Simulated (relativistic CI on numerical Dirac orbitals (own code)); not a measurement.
**Slater and spin-orbit integrals, Pa37+**

Computed by Dirac-Coulomb-Breit CI, KLI orbitals optimised for each configuration, a model potential for QED, unscaled Slater integrals (own radial code, finite nucleus).

Slater integrals F^k, G^k are unscaled and averaged over j, outside the closed core [Ar] 3d10 4p6 4d10; ζ comes from projecting the Hamiltonian with its Breit term on Σ l·s of the shell.

- 4s2 4f8: F^2(4f,4f) = 324570, F^4(4f,4f) = 211800, F^6(4f,4f) = 154960, ζ(4f) = 27747 cm⁻¹; <r>(4f) = 0.3239, <r^2>(4f) = 0.1201 (bohr units).
- 4s2 4f7 5s: F^2(4f,4f) = 327080, F^4(4f,4f) = 213550, F^6(4f,4f) = 156270, ζ(4f) = 28235, G^3(4f,5s) = 44098 cm⁻¹; <r>(4f) = 0.3218, <r^2>(4f) = 0.1185, <r>(5s) = 0.5801, <r^2>(5s) = 0.3754 (bohr units).
- 4s2 4f6 5s2: F^2(4f,4f) = 329760, F^4(4f,4f) = 215400, F^6(4f,4f) = 157670, ζ(4f) = 28727 cm⁻¹; <r>(4f) = 0.3196, <r^2>(4f) = 0.1168 (bohr units).

Averages of the first 6 configurations, taken without configuration mixing, which lowers the lowest level and can move excited configurations by several eV; other configurations of the list can lie among them:

| Configuration | Parity | States | Average energy above the lowest level (eV) |
| --- | --- | --- | --- |
| 4s2 4f8 | even | 3003 | 43.6 |
| 4s2 4f7 5s | odd | 6864 | 306.2 |
| 4s2 4f6 5s2 | even | 3003 | 582.9 |
| 4s 4f9 | odd | 4004 | 1076.5 |
| 4f10 | even | 1001 | 2112.8 |
| 4f9 5s | odd | 4004 | 2377.1 |

The run behind this took 0.97 s (wall time) on one thread (processor not recorded).
